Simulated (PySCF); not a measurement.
## Finite-field polarisability of Sn⁻ (tin, charge -1)

[Kr] 4d10 5s2 5p3, high-spin 4S determinant. Computed with PySCF 2.14 in aug-cc-pVQZ-PP with ECP28MDF (7s7p5d3f2g, 92 functions), with a scalar-relativistic core potential. Frozen: 4s2 4p6 4d10. Energy changes in a uniform field (μhartree):

```csv
axis,F (au),HF,MP2,CCSD,CCSD(T)
x,0.0011,-104.076,-103.480,-105.469,-106.675
x,0.0022,-417.715,-415.117,-423.192,-428.030
```

Derive α along x at CCSD(T) from the two fields.

With ΔE = −αF²/2 − γF⁴/24, α = −(16 ΔE(F) − ΔE(2F))/(6F²) = 176.1 bohr³.

And the mean polarisability at each level?

HF 171.8, MP2 170.9, CCSD 174.1, CCSD(T) 176.1 bohr³.

The polarisability of an anion needs two sets of diffuse s and p functions; this basis lacks them, so these values show the method and not the converged property.
